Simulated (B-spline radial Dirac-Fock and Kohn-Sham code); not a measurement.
## Binding energies of Md⁶⁶⁺

System: Md⁶⁶⁺, [Ar] 3d10 4s2 4p5; nuclear rms radius 5.8921 fm (A = 258).

The computed values come from an atomic code on a B-spline grid: ΔSCF Dirac-Fock with Breit, self-energy and vacuum polarisation, finite nucleus, configuration average. Correlation energy is missing from these numbers. Energies are counted from the vacuum level. Subshells whose hole state is unreliable or did not converge are left out.

All terms are in eV, carry their sign (relaxation lowers the binding energy) and add up to the binding energy; ⟨r⟩ is the mean radius of the orbital in the initial state.

```tsv
subshell	−ε (Koopmans)	relaxation	Breit	QED	binding energy	⟨r⟩ (bohr)
1s	150874.1	-69.68	-672.34	-359.09	149773.0	0.012
2s	32788.9	-26.24	-89.71	-63.57	32609.4	0.049
2p1/2	31849.4	-32.22	-146.44	-8.32	31662.5	0.039
3s	11505.6	-5.75	-20.46	-15.37	11464.0	0.125
3p1/2	11088.0	-6.82	-32.88	-2.54	11045.8	0.117
3d3/2	8940.2	-6.93	-14.51	0.88	8919.6	0.117
3d5/2	8647.7	-6.18	-9.97	0.20	8631.8	0.122
4s	5527.6	-0.73	-6.98	-5.17	5514.8	0.251
4p	4984.2	-0.71	-7.08	-0.91	4975.5	0.273
```

For the deepest level, K (1s), the Breit terms make up -0.449 % of the binding energy, QED -0.240 % and orbital relaxation -0.047 %.

Going to the tabulated ground configuration of the next ion removes an electron from N2,3 (4p), computed at 4975.5 eV. NIST lists 4800 ± 40 eV as the ionisation energy of this species (theoretical), -175.52 eV from the computed value. Where a p, d or f shell is open in either ion the computed value averages over both j values and all terms, while the table refers to the lowest levels; that difference holds spin-orbit splitting (largest in heavy or highly charged ions), term energies where several electrons share open shells, and correlation, and it can reach 10 % or more.
